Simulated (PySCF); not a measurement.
Geometry:
```csv
atom,x (Å),y (Å),z (Å)
Al1,-0.057,0.152,0.163
O2,-0.976,-1.154,0.705
C3,-1.180,-2.481,0.352
O4,-0.168,1.631,0.956
C5,-0.888,2.189,2.004
O6,0.976,-0.010,-1.161
Si7,2.061,0.236,-2.372
H8,-2.237,-2.655,0.080
H9,-0.559,-2.800,-0.506
H10,-0.947,-3.150,1.199
H11,-1.555,1.463,2.504
H12,-1.513,3.026,1.644
H13,-0.204,2.598,2.769
H14,1.376,0.165,-3.699
H15,2.716,1.574,-2.245
H16,3.121,-0.818,-2.328
```

PySCF 2.14 calculation with GIAO B3LYP/pcSseg-1 (pcSseg-2 on Al) shieldings and PBE0-D3(BJ)/def2-SVP structure; one conformer, no solvent model, relativity neglected, rapidly exchanging positions averaged.

Scale: TMS for 13C (σref 179.24) and 1H (σref 31.38) and 29Si (σref 337.86); [Al(H2O)6]3+ for 27Al (σref 571.15); 17O (σref 334.04) against H2O (reference shieldings calculated alike).

```tsv
atoms	nucleus	count	δ (ppm)
O6	17O	1	5.4
H14/H15/H16	1H	3	4.94
O2/O4	17O	2	2.0
Si7	29Si	1	?
H8/H9/H10/H11/H12/H13	1H	6	?
Al1	27Al	1	87.5
C3/C5	13C	2	54.6
```

**Question.** Estimate the values marked ?.

**Answer.** 
- H8/H9/H10/H11/H12/H13: 3.85 ppm, hydrogen on a carbon bonded to O
- Si7: -47.2 ppm, silicon bonded to O, 3 H

Shifts are as computed, not scaled to solution data. Of 1211 compounds with measured shifts, 218 miss one by over three times the rms of a fit or turn the order of signals round; such compounds aren't used in these exercises. Experimental scales use liquid or dissolved standards, which lie at an offset from isolated H2O (liquid H2O: subtract about 36 ppm).

Timing: the B3LYP/pcSseg-1 Al:pcSseg-2 NMR shielding run behind this (16 atoms in its input) took 19 s of wall time on one thread of AMD EPYC 7R43, with a peak memory of 1.1 GiB. The host was shared with other jobs, which can slow a run.
